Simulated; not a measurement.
Reactions of `BCB(C)F`.

Program: an electronic-structure code. Geometries: PBE0-D4/def2-TZVP. ΔE: electronic, gas phase. CBS: MP2 limit from def2 TZ/QZ plus the TZ coupled-cluster correction, frozen cores. This one scheme is used for every species, atoms too. Functionals use def2-TZVPP. Open shells (•) are unrestricted, without spin–orbit coupling. Spin–orbit coupling would lower the free atoms: a little for B, C, F. Elements past krypton have def2 core potentials. For I outer-core shells are correlated without core-valence functions, so the limit isn't a true one: a few kJ/mol of doubt a bond, and 10 to 20 or more in all where bonds break to atoms. Each species was taken in one conformer, which may not be the lowest.

| reaction | B2PLYP (kJ/mol) | CCSD/CBS(def2) (kJ/mol) | PBE0-D4 (kJ/mol) | MP2/CBS(def2) (kJ/mol) |
| --- | --- | --- | --- | --- |
| `BCB(C)F` + `B1BO1` → `BB1BO1` + `CB(C)F` | 10 | 14 | 6 | 21 |
| `BCB(C)F` + H₂ → `CB(C)F` + BH₃ | -3 | -3 | 7 | 7 |
| `BCB(C)F` → `[BH2]`• + `[CH2]B(C)F`• | 430 | 434 | 439 | 459 |
| `BCB(C)F` + `[OH][Al]([F])[SH]` → `BC[O][Al]([F])[SH]` + `CBF` | 122 | 127 | 127 | 137 |
| `BCB(C)F` + `CCO` → `CCOB(C)F` + `BC` | -134 | -131 | -125 | -129 |
| `BCB(C)F` + `O[SiH3]` → `CB(F)O[SiH3]` + `BC` | -130 | -128 | -121 | -123 |
| `BCB(C)F` + HI → `CB(F)I` + `BC` | -47 | -46 | -45 | -55 |
| `BCB(C)F` → 2 B• + 2 C• + F• + 7 H• | 4718 | 4676 | 4775 | 4803 |
| `BCB(C)F` + H₂ → `CBF` + `BC` | -4 | -2 | 5 | 8 |
| `BCB(C)F` + H₂O → `CB(O)F` + `BC` | -133 | -124 | -123 | -121 |

(1) Give the CCSD(T)/CBS values in the same order. (An estimate is asked.)

Largest T1 diagnostic: 0.017, for `BB1BO1`.

Results:

(1) Computed: 14, 2, 445, 129, -129, -125, -47, 4726, 4, -122 kJ/mol.

Wall-clock times of runs on species here (2 to 14 atoms): PBE0-D4/def2-TZVPP single point (20 runs), 0.05 to 4 s each on 2 to 4 threads, plus one NVIDIA H100 GPU for one of the runs; PBE0-D4/def2-TZVP vibrational analysis (17 runs), 0.15 s to 2.4 min each on 2 to 4 threads. They ran on various AMD EPYC and Arm Neoverse processors (where recorded). Some hosts and some GPUs were shared with other jobs. The program was a development build.
